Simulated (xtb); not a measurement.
xtb input (GFN1-xTB):

```bash
xtb mol.xyz --gfn 1 --sp --chrg 0 --uhf 0
```
mol.xyz:
```
11

N     -2.03479969    -1.22042638     0.33669164
C     -0.83308426    -0.54156998     0.11399489
C      0.43106443    -1.20835190     0.09614526
C      1.47770298    -0.35090753    -0.06654370
S      0.95587322     1.27746551    -0.19134513
C     -0.69748565     0.81418471    -0.03677242
H     -2.85891869    -0.70740508     0.06342144
H     -2.05299172    -2.15669199    -0.03857130
H      0.54282284    -2.27777891     0.20973669
H      2.52650625    -0.59255054    -0.11375731
H     -1.47697739     1.55783144    -0.05709285
```

Output:

```
           -------------------------------------------------
          |                Calculation Setup                |
           -------------------------------------------------

           -------------------------------------------------
          |                 G F N 1 - x T B                 |
           -------------------------------------------------

        Reference                      10.1021/acs.jctc.7b00118
      * Hamiltonian:
        H0-scaling (s, p, d)           1.850000    2.250000    2.000000
        zeta-weighting                 0.000000
      * Dispersion:
        s8                             2.400000
        a1                             0.630000
        a2                             5.000000
        s9                             0.000000
      * Repulsion:
        kExp                           1.500000
        rExp                           1.000000
      * Coulomb:
        alpha                          2.000000
        third order                    atomic
        anisotropic                    false
      * Halogen bond correction:
        rad-scale                      1.300000
        damping                        0.440000

          ...................................................
          :                      SETUP                      :
          :.................................................:
          :  # basis functions                  40          :
          :  # atomic orbitals                  39          :
          :  # shells                           23          :
          :  # electrons                        32          :
          :  # halogen bonds                     0          :
          :  max. iterations                   250          :
          :  Hamiltonian                  GFN1-xTB          :
          :  restarted?                      false          :
          :  GBSA solvation                  false          :
          :  PC potential                    false          :
          :  electronic temp.          300.0000000     K    :
          :  accuracy                    1.0000000          :
          :  -> integral cutoff          0.2500000E+02      :
          :  -> integral neglect         0.1000000E-07      :
          :  -> SCF convergence          0.1000000E-05 Eh   :
          :  -> wf. convergence          0.2000000E-04 e    :
          :  Broyden damping             0.4000000          :
          :  net charge                          0          :
          :  unpaired electrons                  0          :
          ...................................................

 iter      E             dE          RMSdq      gap      omega  full diag
   1    -18.2508182 -0.182508E+02  0.881E+00    3.36       0.0  T
   2    -18.2619732 -0.111550E-01  0.528E+00    3.47       1.0  T
   3    -18.2606658  0.130741E-02  0.567E-01    3.54       1.0  T
   4    -18.2628649 -0.219909E-02  0.178E-01    3.53       1.0  T
   5    -18.2630744 -0.209550E-03  0.614E-02    3.51       1.0  T
   6    -18.2631269 -0.524749E-04  0.985E-03    3.52       3.1  T
   7    -18.2631278 -0.898539E-06  0.113E-03    3.52      26.6  T
   8    -18.2631278 -0.545662E-08  0.522E-04    3.52      57.8  T
   9    -18.2631278 -0.910145E-09  0.515E-05    3.52     585.7  T
  10    -18.2631278 -0.996891E-11  0.223E-05    3.52    1350.4  T

   *** convergence criteria satisfied after 10 iterations ***

         #    Occupation            Energy/Eh            Energy/eV
      -------------------------------------------------------------
         1        2.0000           -0.8853567             -24.0918
       ...           ...                  ...                  ...
        10        2.0000           -0.5048168             -13.7368
        11        2.0000           -0.4988368             -13.5740
        12        2.0000           -0.4828170             -13.1381
        13        2.0000           -0.4751379             -12.9292
        14        2.0000           -0.4560889             -12.4108
        15        2.0000           -0.4115636             -11.1992
        16        2.0000           -0.3800234             -10.3410 (HOMO)
        17                         -0.2508192              -6.8251 (LUMO)
        18                         -0.1868780              -5.0852
        19                         -0.1769650              -4.8155
        20                         -0.1259495              -3.4273
        21                         -0.1141801              -3.1070
       ...                                ...                  ...
        39                          0.6835089              18.5992
      -------------------------------------------------------------
                  HL-Gap            0.1292042 Eh            3.5158 eV
             Fermi-level           -0.3154213 Eh           -8.5831 eV

 SCC (total)                   0 d,  0 h,  0 min,  0.008 sec
 SCC setup                      ...        0 min,  0.000 sec (  0.812%)
 Dispersion                     ...        0 min,  0.000 sec (  0.381%)
 classical contributions        ...        0 min,  0.000 sec (  0.134%)
 integral evaluation            ...        0 min,  0.002 sec ( 24.005%)
 iterations                     ...        0 min,  0.002 sec ( 30.022%)
 molecular gradient             ...        0 min,  0.003 sec ( 43.222%)
 printout                       ...        0 min,  0.000 sec (  1.338%)

         :::::::::::::::::::::::::::::::::::::::::::::::::::::
         ::                     SUMMARY                     ::
         :::::::::::::::::::::::::::::::::::::::::::::::::::::
         :: total energy             -18.032636111184 Eh    ::
         :: gradient norm              0.011728531253 Eh/a0 ::
         :: HOMO-LUMO gap              3.515824638290 eV    ::
         ::.................................................::
         :: SCC energy               -18.263127818705 Eh    ::
         :: -> electrostatic           0.015863888646 Eh    ::
         :: repulsion energy           0.235079668599 Eh    ::
         :: dispersion energy         -0.004587961077 Eh    ::
         :: halogen bond corr.         0.000000000000 Eh    ::
         :: add. restraining           0.000000000000 Eh    ::
         :: total charge               0.000000000000 e     ::
         :::::::::::::::::::::::::::::::::::::::::::::::::::::

           -------------------------------------------------
          |                Property Printout                |
           -------------------------------------------------

    * Orbital Energies and Occupations

         #    Occupation            Energy/Eh            Energy/eV
      -------------------------------------------------------------
         1        2.0000           -0.8853567             -24.0918
       ...           ...                  ...                  ...
         4        2.0000           -0.6299309             -17.1413
         5        2.0000           -0.6020609             -16.3829
         6        2.0000           -0.5840187             -15.8920
         7        2.0000           -0.5650635             -15.3762
         8        2.0000           -0.5545935             -15.0913
         9        2.0000           -0.5155828             -14.0297
        10        2.0000           -0.5048168             -13.7368
        11        2.0000           -0.4988368             -13.5740
        12        2.0000           -0.4828170             -13.1381
        13        2.0000           -0.4751379             -12.9292
        14        2.0000           -0.4560889             -12.4108
        15        2.0000           -0.4115636             -11.1992
        16        2.0000           -0.3800234             -10.3410 (HOMO)
        17                         -0.2508192              -6.8251 (LUMO)
Note: The following floating-point exceptions are signalling: IEEE_DENORMAL
normal termination of xtb
        18                         -0.1868780              -5.0852
        19                         -0.1769650              -4.8155
        20                         -0.1259495              -3.4273
        21                         -0.1141801              -3.1070
        22                         -0.0930412              -2.5318
        23                         -0.0823618              -2.2412
        24                         -0.0731688              -1.9910
        25                         -0.0471827              -1.2839
        26                         -0.0388966              -1.0584
        27                         -0.0149048              -0.4056
       ...                                ...                  ...
        39                          0.6835089              18.5992
      -------------------------------------------------------------
                  HL-Gap            0.1292042 Eh            3.5158 eV
             Fermi-level           -0.3154213 Eh           -8.5831 eV

  Mulliken/CM5 charges         n(s)   n(p)   n(d)
     1N    -0.45277 -0.89970   1.431  4.022  0.000
     2C     0.12574  0.17682   1.038  2.836  0.000
     3C    -0.09869 -0.14569   1.055  3.044  0.000
     4C     0.00573 -0.03253   1.050  2.944  0.000
     5S    -0.03361 -0.07397   1.913  4.094  0.026
     6C    -0.06216 -0.09432   1.042  3.021  0.000
     7H     0.20615  0.39630   0.794  0.000  0.000
     8H     0.20780  0.39782   0.792  0.000  0.000
     9H     0.03281  0.09064   0.967  0.000  0.000
    10H     0.03461  0.09159   0.965  0.000  0.000
    11H     0.03439  0.09304   0.966  0.000  0.000

Wiberg/Mayer (AO) data.
largest (>0.10) Wiberg bond orders for each atom

 ---------------------------------------------------------------------------
     #   Z sym  total        # sym  WBO       # sym  WBO       # sym  WBO
 ---------------------------------------------------------------------------
     1   7 N    3.092 --     2 C    1.075     7 H    0.941     8 H    0.938
     2   6 C    3.958 --     6 C    1.558     3 C    1.228     1 N    1.075
     3   6 C    3.985 --     4 C    1.639     2 C    1.228     9 H    0.972
     4   6 C    3.960 --     3 C    1.639     5 S    1.181    10 H    0.977
                             6 C    0.133
     5  16 S    2.537 --     4 C    1.181     6 C    1.146
     6   6 C    3.930 --     2 C    1.558     5 S    1.146    11 H    0.977
                             4 C    0.133
     7   1 H    0.964 --     1 N    0.941
     8   1 H    0.965 --     1 N    0.938
     9   1 H    0.999 --     3 C    0.972
    10   1 H    1.003 --     4 C    0.977
    11   1 H    1.000 --     6 C    0.977
 ---------------------------------------------------------------------------

Topologies differ in total number of bonds
Writing topology from bond orders to xtbtopo.mol

 dipole moment from electron density (au)
     X       Y       Z
  -0.4312  -0.3110  -0.5074  total (Debye):    1.868

           -------------------------------------------------
          | TOTAL ENERGY              -18.032636111184 Eh   |
          | GRADIENT NORM               0.011728531253 Eh/α |
          | HOMO-LUMO GAP               3.515824638290 eV   |
           -------------------------------------------------

------------------------------------------------------------------------
------------------------------------------------------------------------
 total:
 SCF:
```
